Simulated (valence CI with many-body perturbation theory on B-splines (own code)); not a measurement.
## E1 line list for Lr40+

Computed by relativistic CI+MBPT: three valence electrons over a frozen Dirac-Fock core [Kr] 4d10 4f14, a basis of 11 s, 11 p, 10 d, 8 f, 5 g, 2 h functions for each j, with the one-electron correlation potential Σ1 (screened to all orders), the two-electron term Σ2, the three-electron term Σ3, Breit, model QED; selected single and double excitations, second order for the rest, scaled by the run's own slope (own B-spline code, finite nucleus).

No measured spectrum was set against this ion. As an estimate, large intervals hold to a few tenths of a per cent, small ones and those within an open d or f shell to about a per cent. The list stops below the first excitations out of the core.

Lines 1 to 9 of 9 in falling wavelength, among levels below 291.21 eV, chosen from the strongest by gf and those to the six lowest levels. Wavelengths and rates use the calculated energies. Electric multipoles are in the length gauge, E1 and E2 with the static RPA response of the core. Weak lines are less certain than strong ones. Lines between different terms over intervals too small for the method are left out, as are lines whose strength nearly cancels. The highest levels of a list are the least certain.

Levels are named by their leading jj configuration (3d3/2^4 stands for four electrons in 3d with j = 3/2), which in mixed levels can hold well under half, so a name can repeat and another be missing. Letters in brackets count levels of one name in rising energy.

```csv
λ vac (Å),Upper,Lower,A (s⁻¹),log gf,Branch %
197.2,(5s^2 5p3/2) J=3/2,(5s 5p1/2^2) J=1/2,3.11e+07,-3.14,59.0
152.7,(5s 5p1/2 5p3/2) J=3/2 [a],(5s^2 5p3/2) J=3/2,3.69e+09,-1.29,18.7
141.1,(5s 5p1/2 5p3/2) J=5/2,(5s^2 5p3/2) J=3/2,2.07e+10,-0.43,100.0
135.1,(5s 5p1/2^2) J=1/2,(5s^2 5p1/2) J=1/2,4.69e+10,-0.59,100.0
128.9,(5s 5p1/2 5p3/2) J=3/2 [b],(5s^2 5p3/2) J=3/2,2.93e+10,-0.53,2.5
128.0,(5s 5p1/2 5p3/2) J=1/2,(5s^2 5p3/2) J=3/2,3.46e+10,-0.77,1.9
52.57,(5s 5p1/2 5p3/2) J=3/2 [a],(5s^2 5p1/2) J=1/2,1.60e+10,-1.58,81.2
49.44,(5s 5p1/2 5p3/2) J=3/2 [b],(5s^2 5p1/2) J=1/2,1.14e+12,0.22,97.5
49.30,(5s 5p1/2 5p3/2) J=1/2,(5s^2 5p1/2) J=1/2,1.76e+12,0.11,98.1
```

The run behind this needed 95 s on one thread of Arm Neoverse V1. The host was shared with other jobs, which can slow a run.
